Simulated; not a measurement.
Reactions of CH₃BClFOSi, SMILES `F[SiH](Cl)C1BO1`.

Computed with an electronic-structure code on PBE0-D4/def2-TZVP structures; ΔE is electronic, products minus reactants. CBS: MP2 limit from def2 TZ/QZ plus the TZ coupled-cluster correction, frozen cores. This one scheme is used for every species, atoms too. DFT in def2-TZVPP. Open shells (•) are unrestricted, without spin–orbit coupling. Spin–orbit coupling would lower the free atoms: a little for B, C, Cl, F, O, Si. Elements past krypton have def2 core potentials. Bonds to I are less sure, by a few kJ/mol each and by 10 to 20 or more in all where they break to atoms, as the def2 sets lack core-valence functions. One conformer a species, not always the lowest. Close contacts that the SMILES don't draw, and that count in the energies: S···B 2.11 Å in `BCS[SiH](F)Cl`.

```
                                                              reaction  MP2/CBS(def2) (kcal/mol)  PBE-D4 (kcal/mol)  r2SCAN-D4 (kcal/mol)  ωB97X-V (kcal/mol)
                         `F[Si@H](Cl)[C@H]1BO1` → `FC1BO1` + `[SiH]Cl`                     104.2               91.4                  99.5                96.8
                 `F[Si@H](Cl)[C@H]1BO1` + HI → `F[SiH](Cl)I` + `B1CO1`                     -20.7              -18.2                 -18.1               -17.6
         `F[Si@H](Cl)[C@H]1BO1` → B• + C• + Cl• + F• + 3 H• + O• + Si•                     884.3              875.0                 861.3               857.2
    `F[Si@H](Cl)[C@H]1BO1` + `C[SiH3]` → `F[SiH](Cl)C[SiH3]` + `B1CO1`                      -2.9               -2.0                  -2.2                -2.7
`F[Si@H](Cl)[C@H]1BO1` + `S[SiH2]Cl` → `F[SiH](Cl)S[SiH2]Cl` + `B1CO1`                     -15.7              -14.7                 -14.5               -14.1
                              `F[Si@H](Cl)[C@H]1BO1` → `FB1OC[SiH]1Cl`                      -4.0               -9.4                  -6.7                -7.4
        `F[Si@H](Cl)[C@H]1BO1` + `N=C=O` → `O=C=N[SiH](F)Cl` + `B1CO1`                     -24.1              -20.5                 -22.7               -23.2
            `F[Si@H](Cl)[C@H]1BO1` + `BCS` → `BCS[SiH](F)Cl` + `B1CO1`                     -23.8              -24.6                 -22.9               -19.3
                   `F[Si@H](Cl)[C@H]1BO1` + H₂ → `B1CO1` + `F[SiH2]Cl`                      -1.8               -1.8                  -1.9                -3.7
                 `F[Si@H](Cl)[C@H]1BO1` + H₂S → `SC1BO1` + `F[SiH2]Cl`                      10.2                9.2                  10.3                10.4
```

(1) Give the CCSD(T)/CBS values in the same order. (An estimate is asked.)

Largest T1 diagnostic: 0.018, for `N=C=O`.

Answers

(1) Computed: 97.7, -18.5, 852.6, -2.7, -14.3, -6.2, -23.3, -21.0, -3.0, 10.8 kcal/mol.

Wall-clock times of runs on species here (2 to 11 atoms): PBE-D4/def2-TZVPP single point (19 runs), 0.1 to 5.5 s each on 2 to 4 threads, plus one NVIDIA H100 GPU for one of the runs; r2SCAN-D4/def2-TZVPP single point (19 runs), 0.2 to 8.5 s each on 2 to 4 threads, plus one NVIDIA H100 GPU for one of the runs; CCSD(T)/def2-TZVPP single point (19 runs), 0.1 s to 6.4 min each on 2 to 4 threads, plus one NVIDIA H100 GPU for one of the runs; PBE0-D4/def2-TZVP vibrational analysis (15 runs), 0.15 s to 4.2 min each on 2 to 4 threads. They ran on various AMD EPYC and Arm Neoverse processors (where recorded). Some hosts and some GPUs were shared, so the times are rough. The program was a development build.
